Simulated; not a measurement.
C$_{3}$H$_{2}$F$_{6}$, SMILES `FC(F)C(F)C(F)(F)F`. Total charge 0; spin multiplicity 1.

```xyz
11

F    -1.234   -0.242   -2.054
C    -1.071   -0.082   -0.722
F    -1.703    1.048   -0.357
C     0.420    0.015   -0.430
F     0.932    1.150   -0.976
C     0.741   -0.004    1.062
F     2.059   -0.013    1.248
F     0.237   -1.121    1.605
F     0.239    1.038    1.708
H    -1.530   -0.932   -0.207
H     0.910   -0.857   -0.877
```

List the harmonic frequencies (cm⁻¹, unscaled) at PBE0-D4/def2-TZVP. (Estimate.)

Computed: 46, 84, 158, 222, 250, 304, 335, 412, 525, 556, 588, 720, 799, 883, 943, 1116, 1156, 1194, 1216, 1227, 1319, 1348, 1395, 1402, 1433, 3087, 3095.

Is this a minimum?

Yes, all 27 modes are real.

Give the ideal-gas thermochemistry at 298.15 K and 1 bar (rigid rotor, harmonic oscillator; point group C1, symmetry number 1).

Zero-point energy 154.4 kJ/mol; H(298) − E = 178.3 kJ/mol; entropy 381.8 J/(mol·K), of which translation 171.5, rotation 121.2, vibration 89.0; G(298) − E = 64.4 kJ/mol. Modes under 100 cm⁻¹ are hindered rotations or soft bends, so the harmonic entropy is rough.

And at 400, 500, 600, 800 and 1000 K?


```tsv
T (K)	H − E (kJ/mol)	S (J/mol/K)	G − E (kJ/mol)
400	192.2	421.6	23.5
500	208.0	457.0	-20.5
600	225.7	489.1	-67.8
800	264.8	545.3	-171.4
1000	307.4	592.7	-285.3
```

Rotational constants (cm⁻¹)?

0.08759, 0.03842, 0.0361.

Wall times of runs on this molecule (11 atoms): PBE0-D4/def2-TZVP relaxation, 16 s; PBE0-D4/def2-TZVP vibrational analysis, 2.3 min. They ran on one NVIDIA H100 GPU, with 2 threads of AMD EPYC 7R13. The hosts and some GPUs were shared, and the program was a development build.
